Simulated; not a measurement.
Program: an electronic-structure code.

input.yaml

```yaml
crystal:
  periodic: [false, false, false]
  atoms:
    - { symbol: B, position_ang: [-1.263659, 0.130355, 0.525414] }
    - { symbol: F, position_ang: [-1.645462, -0.37039, 1.744731] }
    - { symbol: F, position_ang: [-1.863217, -0.479649, -0.548121] }
    - { symbol: F, position_ang: [-1.250615, 1.50159, 0.457434] }
    - { symbol: H, position_ang: [0.393706, -1.325385, 0.532985] }
    - { symbol: "N", position_ang: [0.353857, -0.309349, 0.410862] }
    - { symbol: C, position_ang: [1.005529, 0.105657, -0.849197] }
    - { symbol: H, position_ang: [0.826369, 0.097266, 1.223409] }
    - { symbol: H, position_ang: [2.062458, -0.196558, -0.880975] }
    - { symbol: H, position_ang: [0.923139, 1.196864, -0.932912] }
    - { symbol: H, position_ang: [-1.113659, 0.230355, 0.525414] }
basis:
  gaussian: { orbitals: def2-SVP }
hamiltonian:
  xc: b3lyp
neb:
  order_check: false
  images: 7
  f_tol: 0.05
  max_iterations: 8
  final_atoms:
    - { symbol: B, position_ang: [-1.18760767, 0.65751814, 0.20876361] }
    - { symbol: F, position_ang: [-0.58887923, -1.92441233, 1.36818512] }
    - { symbol: F, position_ang: [-1.89861361, 0.22708394, -0.82368962] }
    - { symbol: F, position_ang: [-1.81028453, 1.28792392, 1.19634631] }
    - { symbol: H, position_ang: [-0.15110333, -1.13057844, 1.11097121] }
    - { symbol: "N", position_ang: [0.21211809, 0.44431279, 0.26965934] }
    - { symbol: C, position_ang: [1.02016491, -0.02839853, -0.85330753] }
    - { symbol: H, position_ang: [0.72060102, 0.95290857, 0.98837099] }
    - { symbol: H, position_ang: [1.83394749, -0.68407357, -0.50652804] }
    - { symbol: H, position_ang: [1.46549918, 0.80505963, -1.42302459] }
    - { symbol: H, position_ang: [0.38405869, -0.60724112, -1.53574881] }
  initial_path: idpp
```

Launched with:

```bash
$ dft run input.yaml --threads 2 --pin off --max-ram 3072MiB --backend cpu --events-out ev --progress --plain --runs-dir out
```

Q: What happens when this is run, and what is wrong with the input?

A: The last atom was typed 0.18 Å from the first. The program accepted the input, but its numbers aren't properties of this system. The calculation hadn't finished when its time ran out.

```
WARN: NEB end point (image 0): max|allowed force component| = 1.388e3 eV/Å (the criterion of neb.relax_end_points is 1.000e-2). That is over neb.f_tol: it is no minimum, so the barrier can be far off. Relax it first
NEB end point (image 8): max|allowed force component| = 1.856e-2 eV/Å (the criterion of neb.relax_end_points is 1.000e-2)
NEB iter   1: max|band force component| = 1.198e2 eV/Å  barrier→ = 0.0000 eV  barrier← = 205.8384 eV  Δτ_max = 0.2000 Å  (282 SCF iters)
NEB iter   2: max|band force component| = 2.398e1 eV/Å  barrier→ = 0.0000 eV  barrier← = 205.8384 eV  Δτ_max = 0.2000 Å  (254 SCF iters)
NEB iter   3: max|band force component| = 2.623e1 eV/Å  barrier→ = 0.0000 eV  barrier← = 205.8384 eV  Δτ_max = 0.1010 Å  (241 SCF iters)
NEB iter   4: max|band force component| = 1.093e1 eV/Å  barrier→ = 0.0000 eV  barrier← = 205.8384 eV  Δτ_max = 0.2000 Å  (215 SCF iters)
NEB iter   5: max|band force component| = 6.267e0 eV/Å  barrier→ = 0.0000 eV  barrier← = 205.8384 eV  Δτ_max = 0.2000 Å  (239 SCF iters)
NEB iter   6: max|band force component| = 2.603e0 eV/Å  barrier→ = 0.0000 eV  barrier← = 205.8384 eV  Δτ_max = 0.1714 Å  (209 SCF iters)
Error: SIGTERM received: run cancelled behind 433 evaluations of the mean field
```

Time and hardware: the B3LYP/def2-SVP path search behind this (11 atoms in its input) was stopped at its time limit after 90 s of wall time on 2 threads of Intel Xeon Platinum 8488C (Sapphire Rapids), with a peak memory of 0.28 GiB. The host was shared with other jobs. The program was a development build.
